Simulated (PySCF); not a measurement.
**Computed structure and properties of [ErBr4]−**

System: [ErBr4]− (singlet in the valence; each metal's 4f electrons, 11 of them, lie in its core potential, out of spins and levels); start: template (Td). Method: PySCF 2.14.0, RKS TPSS, Er lcecp-1-SVP with ECP57, Br def2-SVP; non-relativistic Hamiltonian with scalar-relativistic core potentials where named; density fitting; no spin-orbit coupling.

Input of the relaxation:

```python
mol = gto.M(atom='''
Er    -0.00000    -0.00000     0.00000
Br     1.57990     1.57990     1.57990
Br    -1.57990    -1.57990     1.57990
Br     1.57990    -1.57990    -1.57990
Br    -1.57990     1.57990    -1.57990''',
    basis={'Er': 'lcecp-1-SVP', 'Br': 'def2-SVP'},
    ecp={'Er': 'lcecp-1-SVP'},
    charge=-1, spin=0)
mf = dft.RKS(mol, xc='TPSS')
mf.grids.atom_grid = (50, 194)  # f atoms: unpruned, at least (60, 302)
mf = mf.density_fit()  # fitting sets: Er AutoAux, Br def2-universal-JKFIT
mf.conv_tol = 1e-08; mf.max_cycle = 55
mf.kernel(dm0)  # dm0: converged density of the start geometry
# quasi-Newton relaxation in Cartesian coordinates to a largest gradient under 0.00045 Eh/bohr, steps kept in the point group
```

Run from Python with OMP_NUM_THREADS=4; the lines above give its settings. Where DIIS fails, smearing, a level shift and second-order steps follow.
It took 57 s on 4 threads of Intel(R) Xeon(R) Processor @ 2.50GHz (Skylake/Cascade Lake), on a shared host, from the converged density of the start.

Course of the relaxation:

| step | energy above end (eV) | largest force component within the symmetry (eV/Å) |
| --- | --- | --- |
| 0 | 0.0536 | 0.269 |
| 1 | 0.0188 | 0.158 |
| 2 | 0.0000 | 0.002 |

Relaxed geometry (Td):

```xyz
5

Er    0.0000    0.0000    0.0000
Br    1.5473    1.5473    1.5473
Br   -1.5473   -1.5473    1.5473
Br    1.5473   -1.5473   -1.5473
Br   -1.5473    1.5473   -1.5473
```

| contact | Å |
| --- | --- |
| Er1–Br2 (Br) | 2.680 |
| Er1–Br3 (Br) | 2.680 |
| Er1–Br4 (Br) | 2.680 |
| Er1–Br5 (Br) | 2.680 |

On the finer grid (75, 302):

```json
{"HOMO": "-3.08 eV", "LUMO": "2.53 eV", "Dipole about the centre of mass": "0.00 D", "Set of Mulliken populations of Er1 outside the core potential": "s 2.35, p 6.44, d 1.39, f 0.03", "D3(BJ) dispersion energy (not in the energies)": "-0.284 eV"}
```

```csv
atom,Mulliken (e),Löwdin (e),spin (e)
Er1,0.80,-0.56,0.00
Br2,-0.45,-0.11,0.00
Br3,-0.45,-0.11,0.00
Br4,-0.45,-0.11,0.00
Br5,-0.45,-0.11,0.00
```

The 4f levels lie in the core potential and are missing. Their spin isn't counted.

No frequency check is given here. The steps kept the symmetry Td of the start, so a lower state may lie off it.

Taking off one Br (charge -1, singlet; the rest: singlet) in vacuum, both parts rigid, costs 4.23 eV; the small basis without counterpoise inflates it.

Rigid scan of Br along the line from its metal, all other atoms held (where the atom bridges, its other bond changes as well):

(distance to Br2 (Å), energy (eV)): (2.38, 0.517), (2.48, 0.199), (2.58, 0.041), (2.68, 0.000), (2.78, 0.035), (2.88, 0.127), (3.08, 0.398), (3.38, 0.884), (3.78, 1.499), (4.28, 2.119)

One start shape was tried, so this needn't be the lowest isomer.

An lcecp potential fixes the number of 4f electrons, so in runs with it no electron can move into or out of that shell.
